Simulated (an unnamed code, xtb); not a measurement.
Two structures of CH5InSi2

We compare X, a singlet given by its coordinates, with Y, a singlet given by its coordinates. Both are isolated molecules in the gas phase, relaxed with B3LYP-D3(BJ)/def2-SVP.

X (Å):

```xyz
9

C    -2.1511    1.0164   -2.9052
In   -3.2265   -0.1710   -4.4861
Si   -1.5048    1.8498    0.5982
Si   -2.4771    0.7568   -1.2332
H    -2.5380    2.5618    1.4099
H    -0.5170    2.8432    0.0856
H    -0.8035    0.8796    1.4926
H    -1.4018    1.7803   -3.1621
H    -3.4927   -0.2780   -0.8654
```

Close contacts (Å): C1–In2 2.25, C1–Si4 1.72, Si3–Si4 2.34, C1–H8 1.10, Si3–H5 1.49, Si3–H6 1.49, Si3–H7 1.49, Si4–H9 1.50.

Y (Å):

```xyz
9

C    -2.3475    0.9450   -0.5886
In   -3.5551   -0.6962    0.4272
Si   -2.0339    2.3630    0.3201
Si   -1.7376    0.7424   -2.3231
H    -2.5226    2.5336    1.7203
H    -1.2712    3.5648   -0.1286
H    -0.8503   -0.4599   -2.4479
H    -0.9634    1.9183   -2.8373
H    -2.8747    0.5122   -3.2731
```

Close contacts (Å): C1–In2 2.28, C1–Si3 1.71, C1–Si4 1.85, Si3–H5 1.49, Si3–H6 1.49, Si4–H7 1.50, Si4–H8 1.50, Si4–H9 1.50.

Quicker runs give these differences E(Y) − E(X): GFN2-xTB −8.2 kcal/mol; HF/STO-3G +10.5 kcal/mol (at GFN2-xTB geometries); r2SCAN-D4/def2-SVP −6.3 kcal/mol (at GFN2-xTB geometries).

**Question.** Which of the two would you expect CCSD(T)/def2-SVP + ΔMP2/def2-TZVPP electronic energies to favour?

**Answer.** Structure Y; the calculation gives E(Y) − E(X) = −7.5 kcal/mol.

The same difference at several levels:

```csv
level,geometry,E(Y) − E(X) (kcal/mol),departure from the last row (kcal/mol),"job, with rough time for the two"
GFN2-xTB,GFN2-xTB,−8.2,−0.7,optimisation
HF/STO-3G,GFN2-xTB,+10.5,+18.0,"single point, 1.2 s"
r2SCAN-D4/def2-SVP,GFN2-xTB,−6.3,+1.2,"single point, 3 s"
B3LYP-D3(BJ)/def2-SVP,B3LYP-D3(BJ)/def2-SVP,−6.3,+1.2,"optimisation, 2.2 min"
HF/def2-SVP,B3LYP-D3(BJ)/def2-SVP,−8.9,−1.4,part of the CCSD(T) run
MP2/def2-SVP,B3LYP-D3(BJ)/def2-SVP,−9.2,−1.7,part of the CCSD(T) run
CCSD(T)/def2-SVP,B3LYP-D3(BJ)/def2-SVP,−7.1,+0.4,single point
CCSD(T)/def2-SVP + ΔMP2/def2-TZVPP,B3LYP-D3(BJ)/def2-SVP,−7.5,,"single point, 26 s"
```

HF/STO-3G puts the two in the other order. The largest departure from CCSD(T)/def2-SVP + ΔMP2/def2-TZVPP is that of HF/STO-3G, 18.0 kcal/mol. The last row adds to CCSD(T) the change of the MP2 difference between the two basis sets, here −0.4 kcal/mol.

With harmonic frequencies from B3LYP-D3(BJ)/def2-SVP (ideal gas, rigid rotor, one conformer each, 400 K, 1 atm): the zero-point term adds −0.6 kcal/mol; ΔH is −8.4 and ΔG −7.4 kcal/mol.

The correlated steps freeze 15 core orbitals; the filled d shell of In is correlated, in a basis made for valence electrons. Atoms past krypton carry core potentials in the def2 sets, other sets are all-electron and non-relativistic, and no spin–orbit term is included. Codes used: unnamed code, xtb 6.7.1; the last row on 2 threads of Intel(R) Xeon(R) Platinum 8375C CPU @ 2.90GHz (Ice Lake) on a shared host.
